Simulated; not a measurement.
# Ligand exchange: C2H7Al + C2H4S → C2H7AlS + C2H4

Gas-phase species: C2H7Al `C[CH2][AlH2]`, singlet; C2H4S `C=CS`, singlet; C2H7AlS `C[CH2][AlH][SH]`, singlet; C2H4 (ethylene) `C=C`, singlet. The partners trade H for SH: Al–H and C–SH bonds give way to Al–SH and C–H.

Shapes, held fixed at every level: PBE0-D4/def2-TZVP. Flexible molecules stand in one conformer, not always the lowest. Programs: an electronic-structure code. Electronic energies: no zero-point or thermal term.

Q: Estimate ΔE of this reaction.

A: The highest level, CCSD(T)/CBS estimate, gives ΔE = -171.3 kJ/mol; the levels span -171.3 to -159.0. The column of differences is taken from that level and isn't an error. No measured value is set beside it here. The CBS estimate extrapolates MP2 from def2-TZVPP and def2-QZVPP and adds CCSD(T) − MP2 in the triple-zeta set, cores frozen. Core time is wall time times threads, on shared x86 and Arm servers, and rough.

```tsv
level	kind	ΔE (kJ/mol)	less CCSD(T)/CBS estimate	core time (sum over the molecules)
PBE-D4/def2-TZVPP	GGA	-159.0	+12.3	23 s
B3LYP-D4/def2-TZVPP	global hybrid	-163.6	+7.7	37 s
PBE0-D4/def2-TZVPP	global hybrid	-164.4	+6.9	25 s
wB97X-V/def2-TZVPP	range-separated hybrid	-164.3	+7.0	64 s
B2PLYP/def2-TZVPP	double hybrid	-166.4	+4.9	42 s
CCSD/def2-TZVPP	coupled cluster or CI	-170.9	+0.4	–
CCSD(T)/CBS estimate	coupled cluster or CI	-171.3	0.0	–
```

Cost: 31 timed runs behind this (inputs of 6 to 11 atoms) took 0.5 s to 6.4 min of wall time each (median 3.2 s), on 2 threads of AMD EPYC 7R13 (where recorded), plus one NVIDIA H100 GPU for 2 of the runs. Some hosts and some GPUs were shared with other jobs. The program was a development build.
